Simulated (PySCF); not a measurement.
Coordinates in bohr (charge 0 multiplicity 4):
```
Md    0.0000    0.0000    0.0000
H     0.0000    0.0000    3.7885
H     0.0000    0.0000   -3.7885
```

Level of theory: UPBE0/[Md Stuttgart RSC 1997 with ECP60, H def2-TZVP], scalar-relativistic core potentials, density fitting, no spin–orbit coupling, PySCF.

This geometry of MdH₂ is a stationary point at this level.

(1) What is the point group?

(2) Is it a minimum?

(3) Which band is strongest in the infrared?

(4) Give the atomic charges and bond orders.

(5) Give the ideal-gas entropy at 298.15 K and 1 bar by parts.

Results:

(1) D∞h.

(2) Yes: all harmonic wavenumbers are real.

(3) 340 cm⁻¹ (πu), 171 km/mol.

(4) 
```tsv
atom	Mulliken	Löwdin	polar tensor	spin (Mulliken)	Mayer order to Md1
Md1	0.55	0.45	0.45	2.23	–
H2,3	-0.27	-0.23	-0.23	0.38	0.62
```

(5) translation 178.2, rotation 40.8, vibration 10.5, spin 11.5; total 241.1 J/(mol K).

This need not be the most stable arrangement of these atoms. With open d or f shells other occupations or spin states may lie lower. The pruned grid is coarse for the open f shell: energies are uncertain by about 2 kJ/mol and soft modes are noisy. At this level a doublet minimum of C2v symmetry lies 165 kJ/mol below this structure. Spin–orbit coupling, left out here, can matter for elements this heavy.

Of two timed runs behind this (inputs of 3 atoms), the shorter needed 21 s of wall time and the longer 24 s, on 4 threads (processor not recorded).
